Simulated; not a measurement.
One change: `N=C(N)Br` becomes `N=C(N)F`.

PBE0-D4/def2-TZVP geometries, multiplicity 1. Each molecule was computed in one conformer, which needn't be the lowest.

Scalar relativity is left out up to krypton.

```
                                          property  `N=C(N)Br`
             LUMO energy (ωB97M-V/def2-TZVPP) / eV        1.73
               HOMO–LUMO gap (PBE/def2-TZVPP) / eV        5.25
size of the dipole moment (ωB97M-V/def2-TZVPP) / D        3.89
                 LUMO energy (PBE/def2-TZVPP) / eV       -1.10
    size of the dipole moment (PBE/def2-TZVPP) / D        3.86
                HOMO energy (PBE0/def2-TZVPP) / eV       -7.65
```

Give the same properties after the change, and the shifts. (Estimate.)

Computed: 
```
                                          property  `N=C(N)F`  shift
             LUMO energy (ωB97M-V/def2-TZVPP) / eV       2.31   0.58
               HOMO–LUMO gap (PBE/def2-TZVPP) / eV       6.15   0.90
size of the dipole moment (ωB97M-V/def2-TZVPP) / D       2.11  -1.78
                 LUMO energy (PBE/def2-TZVPP) / eV      -0.02   1.08
    size of the dipole moment (PBE/def2-TZVPP) / D       2.11  -1.75
                HOMO energy (PBE0/def2-TZVPP) / eV      -7.54   0.11
```

With PBE0 the HOMO rises by 0.11 eV and the LUMO rises by 1.01 eV, so the gap widens by about 0.90 eV. PBE moves the HOMO by 0.18 eV and ωB97M-V by 0.07 eV. Dipoles are sizes alone; their direction can turn.

Spin–orbit coupling is left out; it splits and shifts lone-pair levels of the heavy atoms by tenths of an eV.

Positive LUMOs are unbound, so they and the gaps depend on the basis.

Wall times of runs on species here (7 atoms): PBE0-D4/def2-TZVPP single point (2 runs), 1.7 to 1.9 s each; B97M-V/def2-TZVPP single point (2 runs), 4.7 to 6 s each; wB97M-V/def2-TZVPP single point (2 runs), 6 to 7.5 s each; PBE0-D4/def2-TZVP relaxation (2 runs), 15 to 21 s each; PBE0-D4/def2-TZVP vibrational analysis (2 runs), 52 to 57 s each. They ran on 2 to 4 threads of Arm Neoverse V1 (where recorded). Some hosts were shared, so the times are rough. The program was a development build.
